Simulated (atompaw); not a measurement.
Plane-wave convergence, PAW (atompaw) potential for protactinium (Pa)

Pa (Z = 91), PAW, made with atompaw 4.2.0.5 (PBE, scalar-relativistic). Core [Xe] 4f14 5d10, reference 5f2 6s2 6p6 6d1 7s2 7p0. Waves: 6s (bound): rc 2.45 bohr; 7s (bound): rc 3.00 bohr; 6p (bound): rc 3.00 bohr; 7p (bound, empty): rc 2.55 bohr; 6d (bound): rc 3.00 bohr; 6d channel at 0.4 Ry: rc 3.00 bohr; 5f (bound): rc 3.00 bohr; 5f channel at 0.5 Ry: rc 2.30 bohr. Local part: bessel scheme, radius 2.80 bohr. Core correction: smooth core density matched at 2.70 bohr. Augmentation charge: besselshape compensation charge, radius 2.65 bohr; PAW radius 3.00 bohr; waves and projectors: custom rrkj vanderbiltortho.

The pseudo-atom Hamiltonian at the reference potential is diagonalised in spherical Bessel functions j_l(qr) that vanish at 20 bohr, with q² up to the cutoff. All-electron valence levels (Ry): 6s -3.3570, 7s -0.3059, 6p -1.6463, 7p -0.0856, 6d -0.1739, 5f -0.1727.

**Question.** How do the lowest levels (Ry) of each channel move with the cutoff, and are there ghosts?

**Answer.**

```csv
cutoff (Ry),s #1,s #2,p #1,p #2,p #3,d #1,f #1,f #2,Σ f·Δε (mRy)
8,-3.3537,-0.3058,-1.6445,-0.0795,0.0522,-0.1702,-0.1080,0.0935,150.8
10,-3.3565,-0.3059,-1.6460,-0.0817,0.0513,-0.1734,-0.1527,0.0933,43.3
12,-3.3565,-0.3059,-1.6461,-0.0834,0.0505,-0.1738,-0.1682,0.0932,11.4
18,-3.3569,-0.3059,-1.6463,-0.0854,0.0498,-0.1739,-0.1725,0.0931,0.7
21,-3.3569,-0.3059,-1.6463,-0.0855,0.0497,-0.1739,-0.1725,0.0930,0.5
25,-3.3570,-0.3059,-1.6463,-0.0855,0.0497,-0.1739,-0.1726,0.0930,0.2
400,-3.3570,-0.3059,-1.6463,-0.0855,0.0497,-0.1739,-0.1727,0.0930,0.0
```

Result: no extra level below or beside the all-electron valence levels (s, p, d, f tested); 10 mRy is reached at 15 Ry and 1 mRy at 18 Ry.

Time and hardware: the atompaw run behind this took 11 s of wall time on one thread (processor not recorded).
